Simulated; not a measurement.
A nudged elastic band was laid between two geometries of C₂H₈AlBFN (14 atoms, charge 0, multiplicity 1).

These are results of an electronic-structure code, RKS B3LYP-D4/6-31G*, not measurements.

```json
{
 "movable images": "7",
 "climbing image": "yes",
 "spring": "5.0 eV/Å²",
 "optimiser": "quadratic models (default)",
 "start path": "IDPP",
 "force threshold": "0.03 eV/Å",
 "iteration limit": "60",
 "end points": "relaxed"
}
```

Image 0:

```xyz
14
Properties=species:S:1:pos:R:3
C -1.314 1.760 0.500
B 0.009 0.957 0.795
C 0.035 -0.551 1.080
Al 0.168 -1.332 -0.722
N 1.707 -1.515 -1.578
F -1.207 -1.865 -1.488
H -2.227 1.153 0.468
H -1.242 2.332 -0.435
H -1.446 2.520 1.287
H 1.057 1.549 0.730
H 0.919 -0.922 1.613
H -0.890 -0.975 1.491
H 2.602 -1.212 -1.215
H 1.817 -1.928 -2.496
```

Image 8:

```xyz
14
Properties=species:S:1:pos:R:3
C -1.504 1.463 0.828
B -0.173 0.650 1.049
C -0.065 -0.867 0.844
Al 0.367 -1.019 -1.071
N 2.016 -0.873 -1.699
F -0.847 -1.320 -2.166
H -1.795 1.927 1.783
H -2.356 0.871 0.472
H -1.354 2.307 0.139
H 0.824 1.264 1.335
H 0.767 -1.361 1.359
H -1.000 -1.431 0.957
H 2.828 -0.674 -1.128
H 2.278 -0.965 -2.672
```

Task: Which bonds break or form, and what moves?

Result: No bond is made or broken. The dihedral H8–C1–B2–C3 goes from -127 to -2°. The two ends are copies of one structure, up to a mirror image or an exchange of like atoms.

Task: What energy profile does the band end with?

Result: The forces met the threshold. The highest image is number 4 of 0 to 8, 0.9 kcal/mol above the ends, which have the same energy within 2 meV. A vibrational analysis at the climbing image gives one clearly imaginary mode, 138i cm⁻¹: a first-order saddle point.

```csv
image,path coordinate (Å),energy (kcal/mol),dihedral H8–C1–B2–C3 (°)
0,0.00,0.0,-127
1,0.48,0.1,-112
2,0.95,0.4,-96
3,1.43,0.7,-79
4,1.92,0.9,-61
5,2.39,0.7,-43
6,2.85,0.4,-27
7,3.32,0.1,-14
8,3.78,0.0,-2
```

Task: What is the geometry of the highest image?

Result: 
```xyz
14
Properties=species:S:1:pos:R:3:forces:R:3
C -1.541 1.530 0.813 0.00 0.00 0.00
B -0.165 0.780 1.008 0.00 0.00 0.00
C -0.037 -0.746 0.863 0.01 0.00 0.00
Al 0.389 -1.005 -1.038 0.00 0.00 0.01
N 2.046 -1.130 -1.649 0.00 0.00 -0.01
F -0.847 -1.126 -2.141 0.00 0.00 0.00
H -2.315 1.107 1.469 0.00 0.00 0.00
H -1.919 1.377 -0.210 0.00 0.00 0.00
H -1.497 2.610 0.986 0.00 0.00 0.00
H 0.843 1.412 1.198 0.00 0.00 0.00
H 0.814 -1.193 1.392 0.00 0.00 0.00
H -0.956 -1.323 1.034 0.00 0.00 0.00
H 2.878 -1.058 -1.076 0.00 0.00 0.00
H 2.295 -1.266 -2.621 0.00 0.00 0.00
```

Task: What are the harmonic wavenumbers there?

Result: 138i, 20, 56, 141, 195, 230, 261, 342, 360, 389, 538, 604, 670, 751, 812, 829, 853, 916, 939, 1001, 1026, 1100, 1257, 1374, 1458, 1493, 1507, 1609, 2581, 3015, 3041, 3064, 3105, 3121, 3575, 3665 cm⁻¹.

Run time: 2.4 min on 2 threads of Intel(R) Xeon(R) 6975P-C (Granite Rapids), with other jobs on the host, peak memory 0.28 GiB.
